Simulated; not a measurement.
Gas-phase electronic energies from the program, PBE0-D4/def2-TZVP geometries. CCSD(T)/CBS adds triple-zeta CCSD(T) − MP2 to the extrapolated MP2 energy (def2 sets, frozen cores). This one scheme is used for every species. DFT in def2-TZVPP. B3LYP here is the variant with VWN-RPA as its local correlation; programs differ in this. For Ge, Se outer-core shells are correlated without core-valence functions, which leaves a few kJ/mol of doubt a bond. Scalar relativity is left out up to krypton. One conformer a species, not always the lowest.

`C#C[Se]C` + `[OH][GeH3]` → `C[Se][GeH2][OH]` + `C#C`  (formal exchange of groups at the Se–C bond)

```json
{"level": "PBE-D4", "ΔE (kJ/mol)": "-92.6", "difference from CCSD(T)/CBS": "8.9"}
{"level": "r2SCAN-D4", "ΔE (kJ/mol)": "-96.5", "difference from CCSD(T)/CBS": "5.0"}
{"level": "B3LYP-D4", "ΔE (kJ/mol)": "-96.7", "difference from CCSD(T)/CBS": "4.8"}
{"level": "ωB97M-V", "ΔE (kJ/mol)": "-98.9", "difference from CCSD(T)/CBS": "2.6"}
{"level": "PBE", "ΔE (kJ/mol)": "-90.0", "difference from CCSD(T)/CBS": "11.5"}
{"level": "r2SCAN", "ΔE (kJ/mol)": "-95.8", "difference from CCSD(T)/CBS": "5.7"}
{"level": "B3LYP", "ΔE (kJ/mol)": "-92.5", "difference from CCSD(T)/CBS": "9.0"}
{"level": "HF/def2-TZVPP", "ΔE (kJ/mol)": "-99.8", "difference from CCSD(T)/CBS": "1.7"}
{"level": "MP2/def2-TZVPP", "ΔE (kJ/mol)": "-94.9", "difference from CCSD(T)/CBS": "6.6"}
{"level": "SCS-MP2/def2-TZVPP", "ΔE (kJ/mol)": "-92.5", "difference from CCSD(T)/CBS": "9.0"}
{"level": "CCSD/def2-TZVPP", "ΔE (kJ/mol)": "-97.0", "difference from CCSD(T)/CBS": "4.5"}
{"level": "CCSD(T)/def2-TZVPP", "ΔE (kJ/mol)": "-96.1", "difference from CCSD(T)/CBS": "5.4"}
{"level": "HF/def2-QZVPP", "ΔE (kJ/mol)": "-98.2", "difference from CCSD(T)/CBS": "3.3"}
{"level": "HF/CBS(def2)", "ΔE (kJ/mol)": "-98.0", "difference from CCSD(T)/CBS": "3.5"}
{"level": "MP2/CBS(def2)", "ΔE (kJ/mol)": "-100.3", "difference from CCSD(T)/CBS": "1.2"}
{"level": "CCSD/CBS(def2)", "ΔE (kJ/mol)": "-102.4", "difference from CCSD(T)/CBS": "-0.9"}
{"level": "CCSD(T)/CBS", "ΔE (kJ/mol)": "-101.5", "difference from CCSD(T)/CBS": "0"}
```

Largest T1 diagnostic among the species: 0.013.

The D4 term adds −4.2 kJ/mol with B3LYP and −2.4 kJ/mol with PBE0; it sums over pairs of atoms, weighted by their polarisabilities, and B3LYP, whose exchange is more repulsive, gets the larger term. From PBE to PBE0 (25 % exact exchange), in def2-TZVPP and without D4, ΔE moves by −3.7 kJ/mol.

CCSD(T)/CBS has its own doubt, a few kJ/mol and more with outer-core shells, so smaller differences from it don't rank the levels.

Wall-clock times of runs on species here (4 to 10 atoms): B97M-V/def2-TZVPP single point (3 runs), 0.85 to 11 s each; PBE0-D4/def2-TZVPP single point (4 runs), 0.4 to 3.5 s each; r2SCAN-D4/def2-TZVPP single point (4 runs), 0.65 to 5.5 s each; PBE0-D4/def2-TZVP vibrational analysis (3 runs), 6 s to 2.3 min each; CCSD(T)/def2-QZVPP single point (2 runs), 10 to 29 s each; CCSD(T)/def2-TZVPP single point (4 runs), 1.1 s to 4 min each. They ran on 2 to 4 threads of various Arm Neoverse and Intel Xeon processors (where recorded). Some hosts were shared, so the times are rough. The program was a development build.
